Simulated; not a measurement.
No14+, 88 electrons, occupied as [Hg] 5f7 6p1.

Calculated with a radial shooting solver on a logarithmic mesh with Libxc functionals: scalar-relativistic Kohn-Sham, LDA (Slater exchange, VWN5 correlation), spin-polarised, spherical densities, finite nucleus; open shells are filled with parallel spins first (spin-orbit coupling, left out, can overturn this in heavy ions); Fermi nuclear charge, rms radius 5.9 fm (estimated from 0.836 A^(1/3) + 0.57 fm).

Energy parts (eV):
| part | energy |
|---|---|
| total | -992275.84 |
| kinetic | 1226150.63 |
| electron-nucleus | -2543227.88 |
| Hartree | 339592.15 |
| exchange-correlation | -14790.74 |

Orbitals (lengths in bohr, moments of r in powers of bohr):
1s up: occ. 1; eigenvalue (eV) -150107.2; <1/r> 149.7
1s down: occ. 1; eigenvalue (eV) -150107.1; <1/r> 149.7
2s up: occ. 1; eigenvalue (eV) -29469.50; <1/r> 35.36
2s down: occ. 1; eigenvalue (eV) -29469.34; <1/r> 35.36
2p up: occ. 3; eigenvalue (eV) -23528.22; <1/r> 27.62
2p down: occ. 3; eigenvalue (eV) -23528.05; <1/r> 27.62
3s up: occ. 1; eigenvalue (eV) -7879.964; <1/r> 12.88
3s down: occ. 1; eigenvalue (eV) -7878.373; <1/r> 12.88
3p up: occ. 3; eigenvalue (eV) -6268.291; <1/r> 10.74
3p down: occ. 3; eigenvalue (eV) -6266.608; <1/r> 10.75
3d up: occ. 5; eigenvalue (eV) -5085.904; <1/r> 9.831
3d down: occ. 5; eigenvalue (eV) -5084.510; <1/r> 9.832
4s up: occ. 1; eigenvalue (eV) -2319.300; <1/r> 5.654
4s down: occ. 1; eigenvalue (eV) -2318.103; <1/r> 5.653
4p up: occ. 3; eigenvalue (eV) -1794.636; <1/r> 4.816
4p down: occ. 3; eigenvalue (eV) -1793.500; <1/r> 4.816
4d up: occ. 5; eigenvalue (eV) -1344.262; <1/r> 4.340
4d down: occ. 5; eigenvalue (eV) -1343.006; <1/r> 4.341
4f up: occ. 7; eigenvalue (eV) -895.0738; <1/r> 4.003
4f down: occ. 7; eigenvalue (eV) -893.3844; <1/r> 4.004
5s up: occ. 1; eigenvalue (eV) -743.6099; <1/r> 2.648
5s down: occ. 1; eigenvalue (eV) -738.9010; <1/r> 2.657
5p up: occ. 3; eigenvalue (eV) -571.6367; <1/r> 2.250
5p down: occ. 3; eigenvalue (eV) -566.0299; <1/r> 2.257
5d up: occ. 5; eigenvalue (eV) -412.0718; <1/r> 1.928
5d down: occ. 5; eigenvalue (eV) -405.8928; <1/r> 1.934
6s up: occ. 1; eigenvalue (eV) -302.4771; <1/r> 1.285
6s down: occ. 1; eigenvalue (eV) -296.4130; <1/r> 1.278
5f up: occ. 7; eigenvalue (eV) -259.7743; <1/r> 1.552
5f down: occ. 0; eigenvalue (eV) -253.3006; <1/r> 1.554
6p up: occ. 1; eigenvalue (eV) -247.2882; <1/r> 1.101
6p down: occ. 0; eigenvalue (eV) -241.9814; <1/r> 1.090

The highest occupied level is 6p up at -247.29 eV. The configuration is held as typed, so some empty levels lie below it. The electron density at the nucleus is 1.629e+07 e/bohr^3 (large components only). The spin density at the nucleus is -114.6 e/bohr^3 (1s -5.3, 2s -11.3, 3s -51.0, 4s 34.9, 5s -155.8, 6s 73.8). For comparison, the ionisation energy in NIST's Atomic Spectra Database is 285 eV (theoretical). In exact Kohn-Sham theory the highest level is minus the ionisation energy, but local and semilocal functionals leave it too shallow, through self-interaction and a potential that decays too fast; potentials with the right tail come closer. Spin moment in Bohr magnetons: 8.

Run time: the calculation behind this needed 0.31 s on one thread (processor not recorded).
